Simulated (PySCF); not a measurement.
# Circular dichroism: `CC[C@@H]1CO[Si@H](P)O1`, C4H11O2PSi

Geometry:
```json
{"atom": "C1", "x (Å)": "-1.418", "y (Å)": "0.599", "z (Å)": "1.176"}
{"atom": "C2", "x (Å)": "-1.786", "y (Å)": "0.448", "z (Å)": "-0.294"}
{"atom": "C3", "x (Å)": "-0.665", "y (Å)": "-0.164", "z (Å)": "-1.140"}
{"atom": "C4", "x (Å)": "-0.238", "y (Å)": "-1.568", "z (Å)": "-0.661"}
{"atom": "O5", "x (Å)": "0.937", "y (Å)": "-1.445", "z (Å)": "0.084"}
{"atom": "Si6", "x (Å)": "1.725", "y (Å)": "-0.079", "z (Å)": "-0.348"}
{"atom": "P7", "x (Å)": "2.374", "y (Å)": "1.008", "z (Å)": "1.478"}
{"atom": "O8", "x (Å)": "0.477", "y (Å)": "0.651", "z (Å)": "-1.108"}
{"atom": "H9", "x (Å)": "-0.560", "y (Å)": "1.260", "z (Å)": "1.285"}
{"atom": "H10", "x (Å)": "-1.168", "y (Å)": "-0.361", "z (Å)": "1.621"}
{"atom": "H11", "x (Å)": "-2.252", "y (Å)": "1.027", "z (Å)": "1.726"}
{"atom": "H12", "x (Å)": "-2.016", "y (Å)": "1.431", "z (Å)": "-0.710"}
{"atom": "H13", "x (Å)": "-2.671", "y (Å)": "-0.182", "z (Å)": "-0.402"}
{"atom": "H14", "x (Å)": "-0.998", "y (Å)": "-0.220", "z (Å)": "-2.183"}
{"atom": "H15", "x (Å)": "-1.002", "y (Å)": "-2.036", "z (Å)": "-0.038"}
{"atom": "H16", "x (Å)": "-0.042", "y (Å)": "-2.212", "z (Å)": "-1.524"}
{"atom": "H17", "x (Å)": "2.732", "y (Å)": "-0.378", "z (Å)": "-1.372"}
{"atom": "H18", "x (Å)": "3.516", "y (Å)": "0.248", "z (Å)": "1.641"}
{"atom": "H19", "x (Å)": "3.045", "y (Å)": "1.982", "z (Å)": "0.762"}
```

Level of theory: PySCF 2.14.0, TDDFT B3LYP/def2-SVPD circular dichroism and optical rotation, one conformer, gas phase. Geometry: GFN2-xTB.

The molecule is flexible and this is one conformer; a measurement averages over conformers. States above about 7.3 eV (minus the energy of the highest occupied orbital) lie near or above the ionisation threshold and depend on the basis.

Task: What are the CIP labels of the stereocentres?

Result: C3 R, Si6 S.

Task: List the lowest 12 singlet excitations with oscillator and rotatory strengths.

Result: Rotatory strengths R in 10⁻⁴⁰ esu² cm², velocity form and length form (origin at the centre of mass); f in length form.
```
state  E (eV)  λ (nm)      f  R (velocity)  R (length)                                    main
    1    6.11     203  0.002          -1.8        -1.9        HOMO→LUMO 0.87, HOMO→LUMO+1 0.11
    2    6.61     188  0.049          +4.8        +4.4      HOMO→LUMO+1 0.70, HOMO→LUMO+2 0.14
    3    6.79     183  0.008          +0.4        -0.4      HOMO−1→LUMO 0.75, HOMO→LUMO+2 0.17
    4    6.90     180  0.129         +14.0       +12.3    HOMO−1→LUMO+1 0.44, HOMO→LUMO+2 0.41
    5    6.94     179  0.113          +4.0        +5.4    HOMO−1→LUMO+1 0.46, HOMO→LUMO+2 0.20
    6    7.02     177  0.023         -28.9       -28.3      HOMO→LUMO+4 0.61, HOMO→LUMO+3 0.27
    7    7.17     173  0.006         +21.5       +21.4    HOMO−2→LUMO 0.79, HOMO−2→LUMO+1 0.10
    8    7.33     169  0.077          -6.5        -6.5      HOMO→LUMO+3 0.63, HOMO→LUMO+4 0.26
    9    7.38     168  0.023          +1.1        +1.4    HOMO−2→LUMO+1 0.82, HOMO−2→LUMO 0.10
   10    7.44     167  0.007          +8.7        +8.5                      HOMO−1→LUMO+2 0.93
   11    7.56     164  0.017         +24.6       +24.8                      HOMO−1→LUMO+3 0.91
   12    7.69     161  0.003          -2.9        -2.6  HOMO−1→LUMO+4 0.70, HOMO−2→LUMO+2 0.22
```

For state 3 the two forms differ in sign, so the sign of R isn't settled.

Among the states computed, the strongest CD band (largest |R|) is state 6. The largest dissymmetry factor in size, g = 4R/(D+G), with D and G the electric and magnetic dipole strengths, is +0.041 for state 7 (velocity form, f = 0.006), among bands with |R| over 0.5. The mirror image has the same energies and oscillator strengths and all R with the opposite sign.

Run time: the PySCF run behind this (19 atoms in its input) took 2 min (wall time) on one thread of Arm Neoverse V2, with a peak memory of 1.1 GiB. The host was shared, so the time is rough.
